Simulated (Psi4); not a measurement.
C$_{4}$H$_{15}$HfN$_{2}$OSi (SMILES C[N](C)[Hf]([O][SiH3])[N](C)C), doublet, at a GFN2-xTB geometry (such geometries of metal compounds can be far from the true shape) (the multiplicity is a formal guess) (core potentials on Hf); HF/def2-SV(P) run with Psi4 1.11.

The Psi4 input:
```
memory 2 GB

molecule mol {
0 2
  Hf    0.112161   -0.242554   -0.011055
  N     0.155853   -1.445016    1.552432
  C    -1.153078   -1.282285    2.169449
  C     1.197143   -1.069838    2.491900
  H    -1.240799   -1.915704    3.063095
  H    -1.335112   -0.230002    2.486644
  H    -1.930851   -1.581372    1.457711
  H     1.091142   -0.025229    2.839167
  H     1.163711   -1.721885    3.375440
  H     2.173670   -1.182542    2.017201
  N     1.304088    1.313070    0.189431
  C     0.451976    2.334472    0.780581
  C     1.744922    1.735599   -1.131281
  H     1.026843    3.248941    0.981330
  H    -0.391523    2.607717    0.115638
  H     0.054434    1.963466    1.737297
  H     0.898614    1.987410   -1.796755
  H     2.379141    2.630279   -1.048758
  H     2.342731    0.938331   -1.587899
  O    -1.517051    0.194713   -0.899360
  Si   -1.523648    0.000078   -2.483724
  H    -1.563495    1.308898   -3.153004
  H    -2.679961   -0.806599   -2.873714
  H    -0.262001   -0.700709   -2.907353
}

set basis def2-sv(p)
set reference uhf
set basis_guess true

energy('scf')
print_variables()
```

Output, abridged:

```
  //>>>>>>>>>>>>>>>>>>>>>>>>>>>>>>>>>>>//
  //       Guess SCF, 3-21G Basis      //
  //<<<<<<<<<<<<<<<<<<<<<<<<<<<<<<<<<<<//

Traceback (most recent call last):
  File "psi4", line 375, in <module>
  File "<string>", line 46, in <module>
  File "site-packages/psi4/driver/driver.py", line 533, in energy
  File "site-packages/psi4/driver/procrouting/proc.py", line 2760, in run_scf
  File "site-packages/psi4/driver/procrouting/proc.py", line 1905, in scf_helper
  File "site-packages/psi4/driver/p4util/python_helpers.py", line 229, in _core_wavefunction_build
  File "site-packages/psi4/driver/p4util/python_helpers.py", line 169, in _pybuild_basis
  File "site-packages/psi4/driver/qcdb/libmintsbasisset.py", line 722, in pyconstruct
  File "site-packages/psi4/driver/qcdb/libmintsbasisset.py", line 976, in construct

psi4.driver.qcdb.exceptions.BasisSetNotFound: BasisSet::construct: Unable to find a basis set for atom 1 for key BASIS among:
  Shell Entries: ['HF']
  Basis Sets: [('3-21G', '3-21G', None)]
  File Path: tmpiz7jh031, tmpiz7jh031, basis
  Input Blocks:

Printing out the relevant lines from the Psithon --> Python processed input file:
    ""","mol")
    core.IO.set_default_namespace("mol")
    core.set_global_option("BASIS", "def2-sv(p)")
    core.set_global_option("REFERENCE", "uhf")
    core.set_global_option("BASIS_GUESS", "true")
--> energy('scf')
    print_variables()

!----------------------------------------------------------------------------------!
!                                                                                  !
!  BasisSet::construct: Unable to find a basis set for atom 1 for key BASIS among: !
!   Shell Entries: ['HF']                                                          !
!   Basis Sets: [('3-21G', '3-21G', None)]                                         !
!   File Path: tmpiz7jh031,         !
!     tmpiz7jh031,                  !
!     basis                                          !
!   Input Blocks:                                                                  !
!                                                                                  !
!----------------------------------------------------------------------------------!

QcdbException BasisSetNotFound: BasisSet::construct: Unable to find a basis set for atom 1 for key BASIS among:
  Shell Entries: ['HF']
  Basis Sets: [('3-21G', '3-21G', None)]
  File Path: tmpiz7jh031, tmpiz7jh031, basis
  Input Blocks:
```

The input was rejected before any calculation.
